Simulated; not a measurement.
Values are calculated unless marked as measured or tabulated.
Er II, 67 electrons, occupied as [Xe] 4f12 6s1 (the NIST ground configuration).

Code: a radial shooting solver on a logarithmic mesh with Libxc functionals. Model: scalar-relativistic Kohn-Sham, PBE, spin-polarised, spherical densities, point nucleus; open shells are filled with parallel spins first (spin-orbit coupling, left out, can overturn this in heavy ions).

Energy parts (hartree):
| part | energy |
|---|---|
| total | -13086.1702 |
| kinetic | 14189.5985 |
| electron-nucleus | -32102.5117 |
| Hartree | 5104.2675 |
| exchange-correlation | -277.5244 |

Orbitals (lengths in bohr, moments of r in powers of bohr; <r^-3> diverges for s and p1/2):
1s up: occ. 1; eigenvalue (hartree) -2108.809; <1/r> 77.58; <r^2> 0.0005677; <r> 0.02037
1s down: occ. 1; eigenvalue (hartree) -2108.809; <1/r> 77.58; <r^2> 0.0005677; <r> 0.02037
2s up: occ. 1; eigenvalue (hartree) -354.4659; <1/r> 18.06; <r^2> 0.008833; <r> 0.08646
2s down: occ. 1; eigenvalue (hartree) -354.4649; <1/r> 18.06; <r^2> 0.008833; <r> 0.08646
2p up: occ. 3; eigenvalue (hartree) -313.5090; <1/r> 16.67; <r^2> 0.007187; <r> 0.07672; <r^-3> 14320
2p down: occ. 3; eigenvalue (hartree) -313.5083; <1/r> 16.67; <r^2> 0.007187; <r> 0.07672; <r^-3> 14320
3s up: occ. 1; eigenvalue (hartree) -79.62017; <1/r> 6.658; <r^2> 0.05803; <r> 0.2253
3s down: occ. 1; eigenvalue (hartree) -79.58913; <1/r> 6.660; <r^2> 0.05800; <r> 0.2253
3p up: occ. 3; eigenvalue (hartree) -67.16378; <1/r> 6.219; <r^2> 0.05843; <r> 0.2245; <r^-3> 3085
3p down: occ. 3; eigenvalue (hartree) -67.13278; <1/r> 6.221; <r^2> 0.05840; <r> 0.2245; <r^-3> 3087
3d up: occ. 5; eigenvalue (hartree) -51.58052; <1/r> 5.895; <r^2> 0.04875; <r> 0.2038; <r^-3> 409.4
3d down: occ. 5; eigenvalue (hartree) -51.55685; <1/r> 5.897; <r^2> 0.04871; <r> 0.2037; <r^-3> 409.6
4s up: occ. 1; eigenvalue (hartree) -15.92494; <1/r> 2.811; <r^2> 0.2915; <r> 0.5081
4s down: occ. 1; eigenvalue (hartree) -15.85936; <1/r> 2.811; <r^2> 0.2915; <r> 0.5081
4p up: occ. 3; eigenvalue (hartree) -11.82911; <1/r> 2.571; <r^2> 0.3307; <r> 0.5390; <r^-3> 696.0
4p down: occ. 3; eigenvalue (hartree) -11.76446; <1/r> 2.571; <r^2> 0.3308; <r> 0.5391; <r^-3> 695.5
4d up: occ. 5; eigenvalue (hartree) -6.34575; <1/r> 2.270; <r^2> 0.3956; <r> 0.5837; <r^-3> 77.52
4d down: occ. 5; eigenvalue (hartree) -6.28199; <1/r> 2.269; <r^2> 0.3961; <r> 0.5840; <r^-3> 77.41
5s up: occ. 1; eigenvalue (hartree) -2.16467; <1/r> 1.059; <r^2> 1.765; <r> 1.251
5s down: occ. 1; eigenvalue (hartree) -2.13101; <1/r> 1.054; <r^2> 1.776; <r> 1.255
5p up: occ. 3; eigenvalue (hartree) -1.22485; <1/r> 0.8747; <r^2> 2.540; <r> 1.492; <r^-3> 85.72
5p down: occ. 3; eigenvalue (hartree) -1.19764; <1/r> 0.8712; <r^2> 2.550; <r> 1.495; <r^-3> 84.65
4f up: occ. 7; eigenvalue (hartree) -0.38204; <1/r> 1.651; <r^2> 0.9300; <r> 0.8208; <r^-3> 10.64
6s up: occ. 1; eigenvalue (hartree) -0.34634; <1/r> 0.3477; <r^2> 14.60; <r> 3.601
4f down: occ. 5; eigenvalue (hartree) -0.32527; <1/r> 1.636; <r^2> 0.9705; <r> 0.8345; <r^-3> 10.49
6s down: occ. 0; eigenvalue (hartree) -0.31107; <1/r> 0.3526; <r^2> 14.23; <r> 3.556
5d up: occ. 0; eigenvalue (hartree) -0.25634; <1/r> 0.4697; <r^2> 9.513; <r> 2.797; <r^-3> 2.765
5d down: occ. 0; eigenvalue (hartree) -0.22792; <1/r> 0.4797; <r^2> 8.978; <r> 2.724; <r^-3> 2.889
6p up: occ. 0; eigenvalue (hartree) -0.21204; <1/r> 0.2656; <r^2> 24.75; <r> 4.686; <r^-3> 7.069
6p down: occ. 0; eigenvalue (hartree) -0.17259; <1/r> 0.2683; <r^2> 24.87; <r> 4.677; <r^-3> 7.339

The highest occupied level is 4f down at -8.851 eV. For comparison, the ionisation energy in NIST's Atomic Spectra Database is 11.92 eV (semi-empirical). In exact Kohn-Sham theory the highest level is minus the ionisation energy, but local and semilocal functionals leave it too shallow, through self-interaction and a potential that decays too fast; potentials with the right tail come closer. The density falls to 0.001 e/bohr^3 at r = 4.37 bohr. Spin moment in Bohr magnetons: 3.

Run on one thread of a shared host, so times are rough (Arm Neoverse N1): 0.46 s of CPU time, 0.46 s wall, 16 iterations on 2648 mesh points.
